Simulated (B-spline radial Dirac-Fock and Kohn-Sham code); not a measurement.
## The K (1s) hole of protactinium ions: width and yield against charge

These are calculated numbers from a radial atomic solver; the model is a relativistic independent-particle model: LDA orbitals of the hole state, radiative multipoles to third order, Auger rates from the Coulomb interaction with a continuum orbital, Dirac-Fock energies. Tabulated ground configurations, configuration averages; single configurations, so decays that open only by mixing (as 1s 2s² with 1s 2p² in Be-like ions) are missing and such tiny yields are far too low.

| ion | configuration | radiative (eV) | non-radiative (eV) | yield |
| --- | --- | --- | --- | --- |
| Pa | [Rn] 5f2 6d1 7s2 | 86.9 | 2.02 | 0.977 |
| Pa⁺ | [Rn] 5f2 7s2 | 86.9 | 2.02 | 0.977 |
| Pa²⁺ | [Rn] 5f2 6d1 | 86.9 | 2.02 | 0.977 |
| Pa³⁺ | [Rn] 5f2 | 86.9 | 2.02 | 0.977 |
| Pa⁴⁺ | [Rn] 5f1 | 87.0 | 2.02 | 0.977 |
| Pa⁵⁺ | [Xe] 4f14 5d10 6s2 6p6 | 87.0 | 2.02 | 0.977 |
| Pa⁶⁺ | [Xe] 4f14 5d10 6s2 6p5 | 87.0 | 2.02 | 0.977 |
| Pa⁷⁺ | [Xe] 4f14 5d10 6s2 6p4 | 86.9 | 2.02 | 0.977 |
